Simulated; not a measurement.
All-electron atom: the promethium ion Pm3+ in [Kr] 4d10 4f4.25 5s1.75 5p6 (fractional occupations, a model configuration). Method: scalar-relativistic Kohn-Sham, PBE, spin-unpolarised, spherical densities, point nucleus; computed with a radial shooting solver on a logarithmic mesh with Libxc functionals.

Radial electron density D(r) = 4 pi r^2 rho(r):

r (bohr)  D(r) (e/bohr)
0.001498          6.588
0.002014          10.50
0.002708          16.39
0.00367           25.10
0.004934          36.52
0.006634          50.42
0.008991          65.31
0.01209           76.70
0.01625           80.87
0.02203           76.68
0.02961           71.31
0.03982           76.82
0.05396           95.84
0.07255           106.8
0.09754           93.11
0.1322            79.14
0.1777            90.35
0.2389            84.92
0.3238            47.15
0.4354            37.28
0.5854            42.50
0.7933            26.29
1.067             12.96
1.434             8.807
1.944             4.245
2.613            0.9810
3.513           0.09269
4.761          0.002536

D(r) has 4 maxima, at r = 0.0161, 0.0714, 0.200, 0.553 bohr, and minima at 0.0308, 0.132, 0.399 bohr, inside which lie 1.94, 11.18, 29.09 electrons.

Run time: the run behind this took 0.14 s (wall time) on one thread (processor not recorded).
